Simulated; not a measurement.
Someone meant to run HF/def2-SVP on Cl2Sr, triplet, geometry from GFN2-xTB (such geometries of metal compounds can be far from the true shape) (a higher spin typed on purpose: for a closed-shell molecule this is an excited state) (core potentials on Sr).

Here is a job for the program.
Input:
```yaml
crystal:
  periodic: [false, false, false]
  atoms:
    - {symbol: Sr, position_ang: [0.50354995, -0.98029751, 0.16357802]}
    - {symbol: Cl, position_ang: [0.31464289, 1.39392006, -1.09624314]}
    - {symbol: Cl, position_ang: [-1.44022513, 0.79733320, 0.73059816]}
basis:
  gaussian:
    orbitals: def2-SVP
hamiltonian:
  xc: hf
magnetization: {spin_polarized: true, initial_magnetization: 2}
total_charge: 0.5
```

The log (banner, timings and long lists left out):

```
Error: invalid value for `total_charge`: a molecule in open space takes a whole number
```

Why isn't this the intended calculation, and what should change?

The charge isn't a whole number. The program stops before any SCF cycle: `Error: invalid value for 'total_charge': a molecule in open space takes a whole number`. Mend: a whole number.
```diff
 magnetization: {spin_polarized: true, initial_magnetization: 2}
-total_charge: 0.5
```
The mended run converges to -949.11971 Eh.
